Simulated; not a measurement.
Species: H. Configuration: 1s1. All-electron calculation, scalar-relativistic Kohn-Sham, r2SCAN, spin-unpolarised, spherical densities, finite nucleus; meta-GGA in the generalised Kohn-Sham scheme; Gaussian nuclear charge, rms radius 0.8783 fm; without spin polarisation the odd electron is poorly described. Program: a radial shooting solver on a logarithmic mesh with Libxc functionals.

Normalised radial functions P(r) = r R(r), r in bohr:

r           1s
0.101   0.1723
0.1175  0.1973
0.1368  0.2253
0.1606  0.2582
0.1869  0.2927
0.2176  0.3304
0.2554  0.3734
0.2973  0.4168
0.3461  0.4621
0.4062  0.5108
0.4729  0.5564
0.5505  0.5998
0.6408  0.6386
0.752   0.6720
0.8755  0.6936
1.019   0.7028
1.196   0.6963
1.392   0.6732
1.621   0.6329
1.902   0.5727
2.215   0.5013
2.578   0.4203
3.001   0.3352
3.522   0.2481
4.1     0.1741
4.773   0.1131
5.601   0.0653
6.521   0.0350

1s: eigenvalue -6.650 eV, 0 radial nodes, <r> = 1.63 bohr, 90 % of the charge inside 2.94 bohr.

Cost: the run behind this took 0.05 s (wall time) on one thread of Arm Neoverse V2. The host was shared, so the time is rough.
